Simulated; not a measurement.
The numbers below are computed, except where a source is named.
The table gives one normalised radial function P(r) = r R(r) of Bk6+ in [Rn] 5f5 (r in bohr). Code: a radial shooting solver on a logarithmic mesh with Libxc functionals. Model: scalar-relativistic Kohn-Sham, exchange-only LDA, spin-unpolarised, spherical densities, finite nucleus; Fermi nuclear charge, rms radius 5.82 fm (estimated from 0.836 A^(1/3) + 0.57 fm).

r,P
0.001227,0.0000
0.00165,0.0000
0.0022,0.0000
0.002935,0.0000
0.003914,0.0000
0.005221,0.0000
0.006963,0.0001
0.009362,0.0002
0.01249,0.0005
0.01665,0.0013
0.02221,0.0034
0.02963,0.0088
0.03951,0.0217
0.05312,0.0518
0.07085,0.1112
0.0945,0.2150
0.126,0.3632
0.1681,0.5135
0.2242,0.5638
0.2991,0.3918
0.4021,-0.0525
0.5363,-0.6008
0.7153,-0.9950
0.954,-1.0521
1.272,-0.8164
1.697,-0.4752
2.282,-0.1928
3.043,-0.0514
4.059,-0.0076

Which n and l does it have? It may be an empty orbital.

Answer. n = 5, l = 3: the number of nodes gives n - l - 1 = 1, the rise at small r (about r^(l+1), flatter next to the nucleus through relativity) gives l, and the extent must fit the shell. The curve is that of 5f. 5f: eigenvalue -81.103 eV, 1 radial node at r = 0.391 bohr, <r> = 1.04 bohr, 90 % of the charge inside 1.59 bohr.

Run time: the run behind this needed 1.2 s of wall time on one thread (processor not recorded).
